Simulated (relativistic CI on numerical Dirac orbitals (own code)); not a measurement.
Radial Dirac CI calculation of Bh II: levels, rates and radial parameters.

Command:

```sh
python run_levels.py task.json out
```

Input:

```
atom Bh  Z=107  charge=1  electrons=106
nucleus A=270  rms_radius_fm=5.9733
hamiltonian dirac-coulomb  breit=on  qed=on  c_scale=1
orbitals kli  potential=per-configuration
slater_scale 0.85
correlation p86
mixing on
configurations
  [Rn] 5f14 6d4 7s2
  [Rn] 5f14 6d5 7s
  [Rn] 5f14 6d6
  [Rn] 5f14 6d4 7s 7p
  [Rn] 5f14 6d3 7s2 7p
  [Rn] 5f14 6d2 7s2 7p2
  [Rn] 5f14 6d5 7p
  [Rn] 5f14 6d4 7p2
  [Rn] 5f14 6d4 7s 7d
  [Rn] 5f14 6d3 6f 7s2
  [Rn] 5f14 6d5 7d
  [Rn] 5f14 6d3 7s 7p2
  [Rn] 5f14 6d3 7s2 8s
  [Rn] 5f14 6d4 7s 8s
  [Rn] 5f14 6d3 7s2 8p
  [Rn] 5f14 6d5 6f
  [Rn] 5f14 6d4 7d2
  [Rn] 5f14 6d5 8s
  [Rn] 5f14 6d3 7s2 7d
  [Rn] 5f14 6d3 7s2 9s
  [Rn] 5f14 6d2 7s2 7d2
  [Rn] 5f14 6d4 7s 8p
  [Rn] 5f14 6d3 7s2 8d
  [Rn] 5f14 6d3 7s2 9p
  [Rn] 5f14 6d4 6f2
  [Rn] 5f14 5g 6d3 7s2
  [Rn] 5f14 6d4 6f 7s
  [Rn] 5f14 6d3 7s2 7f
  [Rn] 5f14 6d3 7s2 10s
  [Rn] 5f14 6d4 7s 9s
  [Rn] 5f14 6d2 6f2 7s2
  [Rn] 5f14 6d3 7s2 9d
  [Rn] 5f14 6d3 7s2 10p
  [Rn] 5f14 6d4 7p 7d
  [Rn] 5f14 6d3 7s 7p 7d
  [Rn] 5f14 6d4 7s 8d
  [Rn] 5f14 6d3 7s 8s2
  [Rn] 5f14 6d4 7s 9p
  [Rn] 5f14 6d2 7s2 7p 7d
  [Rn] 5f14 6d3 7s2 10d
end
```

Hardware: one thread of Intel Xeon 6975P-C, on a shared host. Rates were computed among at most 200 levels.

Problem. How large is the problem, and how long does it take?

Solution. 15037 determinants at the lowest M give 15037 levels; 423 SCF iterations in all; about 20 s of CPU and 0.92 GiB at the peak.
